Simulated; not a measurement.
Species: the nobelium ion No+. Configuration: [Rn] 5f13.5 6d0.5 7s1 (fractional occupations, a model configuration). Calculated with a radial shooting solver on a logarithmic mesh with Libxc functionals: scalar-relativistic Kohn-Sham, SCAN, spin-unpolarised, spherical densities, finite nucleus; meta-GGA in the generalised Kohn-Sham scheme; Fermi nuclear charge, rms radius 5.9 fm (estimated from 0.836 A^(1/3) + 0.57 fm).

Local quantities along the radius. ELF = 1/(1 + alpha^2) is the electron localisation function; alpha = (tau - tau_W)/tau_unif compares the Pauli kinetic energy density with that of the uniform gas; r v_xc is r times the local exchange-correlation potential (hartree bohr, multiplicative part alone); -r V(r) is the screened charge that the Kohn-Sham potential presents (atomic units); 4 pi r^2 rho is in e/bohr. tau is taken from the large components.

r (bohr)	ELF	alpha	r v_xc	-r V(r)	4 pi r^2 rho
0.0009263	1.000	0.01851	-0.1983	101.3	35.56
0.001276	0.999	0.02293	-0.2366	101.1	50.92
0.001757	0.999	0.02990	-0.2837	100.7	70.78
0.0024	0.998	0.04129	-0.3384	100.2	93.97
0.003305	0.996	0.06263	-0.4026	99.53	119.3
0.004552	0.989	0.1061	-0.4742	98.62	141.2
0.006218	0.961	0.2013	-0.5560	97.47	152.6
0.008563	0.838	0.4395	-0.6958	95.98	149.5
0.01179	0.521	0.9588	-0.5173	93.72	136.6
0.01611	0.336	1.407	-0.6608	91.26	133.5
0.02219	0.485	1.029	-0.6591	87.86	159.4
0.03031	0.721	0.6224	-1.021	84.10	198.4
0.04174	0.696	0.6603	-1.163	79.14	201.4
0.05748	0.392	1.245	-1.194	73.15	168.0
0.07853	0.460	1.084	-1.005	66.04	177.9
0.1081	0.701	0.6536	-1.589	58.59	202.4
0.1489	0.426	1.162	-1.654	50.11	149.4
0.2035	0.448	1.110	-1.241	40.91	139.2
0.2802	0.712	0.6365	-1.937	32.69	144.3
0.3859	0.368	1.312	-1.700	24.74	74.41
0.5271	0.481	1.038	-1.367	17.63	55.49
0.726	0.613	0.7942	-1.589	11.82	47.25
0.9997	0.452	1.102	-1.367	7.296	26.54
1.366	0.504	0.9912	-1.239	4.535	14.27
1.881	0.404	1.216	-1.496	3.402	5.660
2.59	0.141	2.471	-0.7148	2.043	1.614
3.539	0.129	2.595	-0.6960	1.796	0.5370
4.873	0.173	2.185	-0.3959	1.413	0.1516
6.711	0.018	7.319	-0.1983	1.200	0.01808
9.168	0.000	79.83	-0.07770	1.078	0.0007204

On this mesh the ELF has minima near r = 0.016, 0.067, 0.17, 0.45, 1.00, 3.0 bohr, which separate the shells, and maxima near 0.036 (0.75), 0.11 (0.70), 0.28 (0.71), 0.62 (0.64), 1.4 (0.50), 4.2 (0.19).

Self-consistent cycle (total energy in hartree, residual of the potential): 1: -36529.25980, 2e+01; 2: -36544.36699, 9e+00; 3: -36546.54227, 2e+00; 4: -36546.47776, 5e-01; 5: -36546.57584, 3e-01; 6: -36546.64099, 1e-02; 7: -36546.64408, 3e-03; 8: -36546.64438, 1e-03; 9: -36546.64439, 8e-05; 10: -36546.64438, 4e-05; 11: -36546.64438, 3e-05; 12: -36546.64438, 1e-06.

Run time: the run behind this took 0.18 s of wall time on one thread of Arm Neoverse V2. The host was shared with other jobs.
